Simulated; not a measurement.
Values are calculated unless marked as measured or tabulated.
The rubidium ion Rb4+, configuration [Ar] 3d10 4s2 4p3 (the NIST ground configuration).

Level of theory: Dirac Kohn-Sham, PBE, spin-unpolarised, spherical densities, finite nucleus; open shells are shared between the two j in proportion to 2j + 1; Fermi nuclear charge, rms radius 4.2036 fm (a radial shooting solver on a logarithmic mesh with Libxc functionals).

Energy parts (eV):
part                       energy
total                  -81003.186
kinetic                 83314.641
electron-nucleus      -193888.200
Hartree                 32270.316
exchange-correlation    -2699.944

Orbitals (lengths in bohr, moments of r in powers of bohr):
orbital  occ.  eigenvalue (eV)       <r^4>     <r^2>  small-component weight
1s1/2       2        -15081.77  0.00001234  0.002187                1.81e-02
2s1/2       2        -2060.317    0.002397   0.03722                3.61e-03
2p1/2       2        -1873.740    0.001631   0.02845                3.61e-03
2p3/2       4        -1812.936    0.001780   0.02987                3.51e-03
3s1/2       2        -350.2636      0.1404    0.2987                8.99e-04
3p1/2       2        -283.3691      0.1554    0.3051                8.47e-04
3p3/2       4        -274.2130      0.1680    0.3174                8.22e-04
3d3/2       4        -157.1421      0.2252    0.3311                7.06e-04
3d5/2       6        -155.5812      0.2312    0.3356                6.99e-04
4s1/2       2         -78.4797       6.497     2.090                1.82e-04
4p1/2       1         -61.3240       9.978     2.557                1.51e-04
4p3/2       2         -60.1442       10.61     2.639                1.48e-04

The highest occupied level is 4p3/2 at -60.144 eV. The density falls to 0.001 e/bohr^3 at r = 3.04 bohr. Summed over all electrons, <r^2> = 18.09 bohr^2, which gives a Langevin (diamagnetic) susceptibility term of -14.3 x 10^-6 cm^3/mol. For comparison, the ionisation energy in NIST's Atomic Spectra Database is 68.4 eV (theoretical). In exact Kohn-Sham theory the highest level is minus the ionisation energy, but local and semilocal functionals leave it too shallow, through self-interaction and a potential that decays too fast; potentials with the right tail come closer. The electron density at the nucleus is 5.496e+04 e/bohr^3.

Beside tabulated values, note that spin-unpolarised runs miss the spin-polarisation part of the exchange energy of open shells.

Cost: the calculation behind this needed 0.05 s of wall time on one thread (processor not recorded).
